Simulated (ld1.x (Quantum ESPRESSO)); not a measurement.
## Pseudopotential generation for Cd (Z = 48): ultrasoft, revPBE, fully relativistic.

The input file (ld1.x (Quantum ESPRESSO) 7.5):

```
&input
   title='Cd', zed=48., rel=2, dft='REVPBE', iswitch=3,
   config='[Kr] 4d10 5s0.5 5p0', rel_dist='average',
   nld=5, rlderiv=2.15, eminld=-8.0, emaxld=5.0, deld=0.04
 /
 &inputp
   pseudotype=3, tm=.true., lloc=-1, rcloc=1.90,
   nlcc=.false.,
   which_augfun='PSQ', rmatch_augfun=1.40,
   file_pseudopw='Cd.UPF', file_wfcaegen='ae.wfc', file_wfcncgen='nc.wfc', file_beta='beta', file_chi='chi', file_wfcusgen='us.wfc'
 /
6
5S  1  0   0.50   0.00  1.70  1.95  0.0
5S  1  0   0.00   0.95  1.70  1.95  0.0
4P  2  1   6.00   0.00  1.30  1.50  0.0
5P  3  1   0.00   0.00  1.30  1.50  0.0
4D  3  2  10.00   0.00  1.50  1.90  0.0
4D  3  2   0.00  -1.35  1.50  1.90  0.0
 &test
   configts(1)='4p6 4d10 5s0.5 5p0'
 /
```

Command:

```bash
ld1.x < Cd.in > Cd.out
```

The program printed (shortened: banner, matrices, multipoles, cross overlaps and the repeated all-electron block are left out):

```
Program LD1 v.7.5
     --------------------------- All-electron run ----------------------------

     Cd
     dirac relativistic calculation

     atomic number is 48.00
     dft =REVPBE   lsd =0 sic =0 latt =0  beta=0.20 tr2=1.0E-14
     Exchange-correlation= REVPBE
                           (   1   4   4   4   0   0   0)
     mesh =1239 r(mesh) =  99.86297 a.u. xmin = -7.00 dx = 0.01250
     1 Ry =  13.60569312 eV, c = 137.03599908

     n l j   nl                  e(Ry)          e(Ha)          e(eV)
     Spin orbit split results
     1 0 0.5 1S 1( 2.00)     -1949.5039      -974.7519    -26524.3512
     2 0 0.5 2S 1( 2.00)      -290.1928      -145.0964     -3948.2741
     2 1 0.5 2P 1( 2.00)      -270.1894      -135.0947     -3676.1140
     2 1 1.5 2P 1( 4.00)      -256.0446      -128.0223     -3483.6642
     3 0 0.5 3S 1( 2.00)       -54.9039       -27.4520      -747.0062
     3 1 0.5 3P 1( 2.00)       -46.8926       -23.4463      -638.0058
     3 1 1.5 3P 1( 4.00)       -44.3662       -22.1831      -603.6334
     4 0 0.5 4S 1( 2.00)        -8.7838        -4.3919      -119.5092
     4 1 0.5 4P 1( 2.00)        -6.2194        -3.1097       -84.6193
     4 1 1.5 4P 1( 4.00)        -5.7930        -2.8965       -78.8183
     3 2 1.5 3D 1( 4.00)       -30.2041       -15.1020      -410.9470
     3 2 2.5 3D 1( 6.00)       -29.6907       -14.8454      -403.9630
     4 2 1.5 4D 1( 4.00)        -1.8887        -0.9443       -25.6966
     4 2 2.5 4D 1( 6.00)        -1.8365        -0.9182       -24.9867
     5 0 0.5 5S 1( 0.50)        -1.2437        -0.6219       -16.9216
     5 1 0.5 5P 1( 0.00)        -0.8130        -0.4065       -11.0608
     5 1 1.5 5P 1( 0.00)        -0.7842        -0.3921       -10.6697
     Averaged results
     1 0     1S 1( 2.00)     -1949.5039      -974.7519    -26524.3512
     2 0     2S 1( 2.00)      -290.1928      -145.0964     -3948.2741
     2 1     2P 1( 6.00)      -260.7595      -130.3798     -3547.8141
     3 0     3S 1( 2.00)       -54.9039       -27.4520      -747.0062
     3 1     3P 1( 6.00)       -45.2083       -22.6042      -615.0909
     4 0     4S 1( 2.00)        -8.7838        -4.3919      -119.5092
     4 1     4P 1( 6.00)        -5.9352        -2.9676       -80.7520
     3 2     3D 1(10.00)       -29.8961       -14.9480      -406.7566
     4 2     4D 1(10.00)        -1.8574        -0.9287       -25.2706
     5 0     5S 1( 0.50)        -1.2437        -0.6219       -16.9216
     5 1     5P 1( 0.00)        -0.7938        -0.3969       -10.8000

     final scf error:  8.2E-15 reached in  32 iterations

     Etot =  -11191.312843 Ry,   -5595.656422 Ha, -152265.568190 eV

     Ekin =   11735.763135 Ry,    5867.881568 Ha,  159673.191784 eV
     Encl =  -27106.449674 Ry,  -13553.224837 Ha, -368802.035920 eV
     Eh   =    4488.604580 Ry,    2244.302290 Ha,   61070.576460 eV
     Exc  =    -309.230884 Ry,    -154.615442 Ha,   -4207.300513 eV

     normalization and overlap integrals

     s(1S/1S) =  1.000000  <r> =   0.0304  <r2> =    0.0012  r(max) =   0.0196
     s(2S/2S) =  1.000000  <r> =   0.1313  <r2> =    0.0204  r(max) =   0.1112
     s(2P/2P) =  1.000000  <r> =   0.1112  <r2> =    0.0152  r(max) =   0.0866
     s(2P/2P) =  1.000000  <r> =   0.1164  <r2> =    0.0165  r(max) =   0.0899
     s(3S/3S) =  1.000000  <r> =   0.3580  <r2> =    0.1467  r(max) =   0.3259
     s(3P/3P) =  1.000000  <r> =   0.3494  <r2> =    0.1420  r(max) =   0.3100
     s(3P/3P) =  1.000000  <r> =   0.3604  <r2> =    0.1508  r(max) =   0.3218
     s(4S/4S) =  1.000000  <r> =   0.8798  <r2> =    0.8771  r(max) =   0.7916
     s(4P/4P) =  1.000000  <r> =   0.9397  <r2> =    1.0114  r(max) =   0.8322
     s(4P/4P) =  1.000000  <r> =   0.9705  <r2> =    1.0792  r(max) =   0.8533
     s(3D/3D) =  1.000000  <r> =   0.3326  <r2> =    0.1318  r(max) =   0.2635
     s(3D/3D) =  1.000000  <r> =   0.3361  <r2> =    0.1344  r(max) =   0.2668
     s(4D/4D) =  1.000000  <r> =   1.2507  <r2> =    1.8830  r(max) =   0.9790
     s(4D/4D) =  1.000000  <r> =   1.2683  <r2> =    1.9379  r(max) =   0.9913
     s(5S/5S) =  1.000000  <r> =   2.5680  <r2> =    7.4836  r(max) =   2.1789
     s(5P/5P) =  1.000000  <r> =   3.1826  <r2> =   11.5519  r(max) =   2.6613
     s(5P/5P) =  1.000000  <r> =   3.2837  <r2> =   12.2774  r(max) =   2.7630

     ------------------------ End of All-electron run ------------------------

     --------------------- Generating US pseudopotential ---------------------

      Generating local potential from pseudized AE potential:
      Matching radius rcloc =   1.9000

      Local pseudo, rcloc= 1.923 Estimated cut-off energy=     6.43 Ry

     Fully relativistic calculation: |psi|^2

     Wfc 5S LC norm =  0.99993970 SC norm =  0.00005608 missing  0.00000423

     Wfc 4P LC norm =  0.99958335 SC norm =  0.00041661 missing  0.00000005

     Wfc 4P LC norm =  0.99960550 SC norm =  0.00039434 missing  0.00000016

     Wfc 5P LC norm =  0.99996200 SC norm =  0.00003737 missing  0.00000063

     Wfc 5P LC norm =  0.99996426 SC norm =  0.00002926 missing  0.00000648

     Wfc 4D LC norm =  0.99975214 SC norm =  0.00024778 missing  0.00000008

     Wfc 4D LC norm =  0.99975808 SC norm =  0.00023965 missing  0.00000227
      Wfc-us  5S rcutus= 1.972  Estimated cut-off energy=    10.90 Ry
      Wfc-us  5S rcutus= 1.972  Estimated cut-off energy=    13.99 Ry
      Wfc-us  4P rcutus= 1.498  Estimated cut-off energy=    38.14 Ry
      Wfc-us  4P rcutus= 1.498  Estimated cut-off energy=    37.89 Ry
      Wfc-us  5P rcutus= 1.498  Estimated cut-off energy=    70.67 Ry
      Wfc-us  5P rcutus= 1.498  Estimated cut-off energy=    69.65 Ry
      Wfc-us  4D rcutus= 1.923  Estimated cut-off energy=    32.19 Ry
      Wfc-us  4D rcutus= 1.923  Estimated cut-off energy=    32.14 Ry
      Wfc-us  4D rcutus= 1.923  Estimated cut-off energy=    39.70 Ry
      Wfc-us  4D rcutus= 1.923  Estimated cut-off energy=    38.18 Ry

     Q pseudized with Bessel functions
     Expected ecutrho=     204.8347 due to l1=  2   l2=  2

     ------------------- End of pseudopotential generation -------------------

     Computing logarithmic derivative in   2.13842
     Computing logarithmic derivative in   2.13842
     Computing the partial wave expansion
     R is outside the sphere for l=    0 j= 0.50
     R is outside the sphere for l=    0 j= 0.50
     R is outside the sphere for l=    1 j= 0.50
     R is outside the sphere for l=    1 j= 0.50
     R is outside the sphere for l=    1 j= 1.50
     R is outside the sphere for l=    1 j= 1.50
     R is outside the sphere for l=    2 j= 1.50
     R is outside the sphere for l=    2 j= 1.50
     R is outside the sphere for l=    2 j= 2.50
     R is outside the sphere for l=    2 j= 2.50

     ---------------------- Testing the pseudopotential ----------------------

     Cd
     dirac relativistic calculation

     atomic number is 48.00   valence charge is 18.00
     dft =REVPBE   lsd =0 sic =0 latt =0  beta=0.20 tr2=1.0E-14
     mesh =1239 r(mesh) =  99.86297 xmin = -7.00 dx = 0.01250

     n l  j  nl             e AE (Ry)       e PS (Ry)    De AE-PS (Ry)
     2 1 0.5 4P   1( 2.00)       -6.21940       -6.21940       -0.00000
     2 1 1.5 4P   1( 4.00)       -5.79304       -5.79304       -0.00000
     3 2 1.5 4D   1( 4.00)       -1.88866       -1.88866        0.00000
     3 2 2.5 4D   1( 6.00)       -1.83649       -1.83649        0.00000
     1 0 0.5 5S   1( 0.50)       -1.24371       -1.24372        0.00000
     3 1 0.5 5P   1( 0.00)       -0.81295       -0.81295       -0.00001
     3 1 1.5 5P   1( 0.00)       -0.78421       -0.78421       -0.00000

     eps = 6.1E-17  iter =  6

     Etot =  -11191.312843 Ry,   -5595.656422 Ha, -152265.568190 eV
     Etotps =  -256.876473 Ry,    -128.438237 Ha,   -3494.982464 eV

     Ekin =      65.696251 Ry,      32.848126 Ha,     893.843035 eV
     Encl =    -496.610579 Ry,    -248.305289 Ha,   -6756.731138 eV
     Ehrt =     209.538754 Ry,     104.769377 Ha,    2850.919983 eV
     Ecxc =     -24.927053 Ry,     -12.463526 Ha,    -339.149830 eV
     Epseu=     -10.573847 Ry,      -5.286923 Ha,    -143.864515 eV

     ---------------------- End of pseudopotential test ----------------------
```

Note: ghost state, extra bound levels that the all-electron valence spectrum of the same l lacks: s at -21.9 eV. A true bound ghost makes a file unfit for plane-wave use.

Generation and configuration tests took about 2.1 s on one core of a shared server CPU.
